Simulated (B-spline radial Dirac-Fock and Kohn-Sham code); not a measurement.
Photoionisation of hassium ions at Cu Kα (8047.8 eV)

Calculated with an atomic code on a B-spline grid, using the independent-particle Dirac-Slater model, thresholds from Dirac-Fock. Cross sections in kb; a dash marks an empty subshell or a threshold above the photon energy.

```
 ion      configuration  total  3p3/2  4p1/2  4d5/2  4f5/2   6d3/2
  Hs  [Rn] 5f14 6d6 7s2  195.5   33.2   3.71   12.0   3.67   0.125
Hs⁴⁺      [Rn] 5f14 6d4  195.4   33.2   3.71   12.0   3.67   0.108
Hs⁵⁺      [Rn] 5f14 6d3  195.4   33.2   3.70   12.0   3.67  0.0878
Hs⁷⁺      [Rn] 5f14 6d1  195.3   33.2   3.71   12.0   3.67  0.0339
```
